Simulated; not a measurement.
A geometry optimisation was started from the structure below. CH5F2Si2 (charge -1), drawn as FC[Si@H](F)[SiH2-].

```xyz
10

F     -2.4935    -0.1635     0.4551
F     -0.0238    -2.2627     0.3225
Si     2.0002     0.1265    -0.4085
Si    -0.0506    -0.7566    -0.4352
C     -1.2225     0.3776     0.4726
H      1.9692     1.4424    -1.0636
H      2.4404     0.2858     0.9854
H     -0.4992    -0.9135    -1.8266
H     -0.8845     0.4946     1.5227
H     -1.2358     1.3693    -0.0244
```
Charge -1, spin multiplicity 1.

Calculation: PBE0-D3(BJ)/def2-TZVPD, restricted.

After 13 energy evaluations the energy has fallen by 66.7 kJ/mol and the intended bonds are there. The end point (C1): minimum.

Final geometry:
```xyz
10

F     -2.5009    -0.0484     0.4240
F     -0.1546    -2.2484     0.1944
Si     2.2957     0.0048    -0.3930
Si     0.0952    -0.7565    -0.4456
C     -1.1426     0.3328     0.5125
H      1.7939     1.2306    -1.1801
H      2.0773     0.6530     0.9856
H     -0.5135    -0.8779    -1.8187
H     -0.8820     0.3476     1.5774
H     -1.0685     1.3622     0.1436
```

Another start of this set ends 251.3 kJ/mol lower at this level (C[Si](F)(F)[SiH2-]; Cs). Bonds are judged by distance (1.2 times the sum of covalent radii, 1.32 for bridging hydrogen, 1.5 where pieces are held stiffly; atoms across a flat four-ring of two O, N, S or halogen bridges, and doubly bridged s-block atoms, are not joined).
